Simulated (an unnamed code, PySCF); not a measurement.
Process, species as SMILES: [SiH3]CC[SiH3] → [SiH3] (SiH3) + [CH2]C[SiH3] (the C-Si bond at the site shown breaks; other sites are not compared here)
Structures are relaxed separately at B3LYP-D3(BJ)/def2-TZVP in the unnamed code, one conformer each, not searched for the lowest. Frequencies are from the unnamed code or PySCF.

Wanted: bond dissociation energy (enthalpy at 298 K, with B3LYP-D3(BJ) rigid-rotor harmonic-oscillator terms), in kJ/mol. Cores are frozen in the correlated levels unless marked. UHF or UKS for open shells. No spin-orbit coupling. Non-relativistic. Basis-set limits of correlation are two-point, X^-3; Hartree-Fock from the larger set.

```csv
level,program,bond dissociation energy (kJ/mol)
BLYP-D3(BJ)/def2-TZVPD,unnamed code + dftd3,[?]
HSE06-D3(BJ)/def2-TZVPD,unnamed code + dftd3,329.1
B2PLYP/def2-TZVPD,unnamed code,[?]
"CCSD(T)/CBS(cc-pV(T+d)Z,cc-pV(Q+d)Z)",unnamed code,347.3
```

Complete the blanks.


- BLYP-D3(BJ)/def2-TZVPD, bond dissociation energy (kJ/mol): 317.9
- B2PLYP/def2-TZVPD, bond dissociation energy (kJ/mol): 327.0
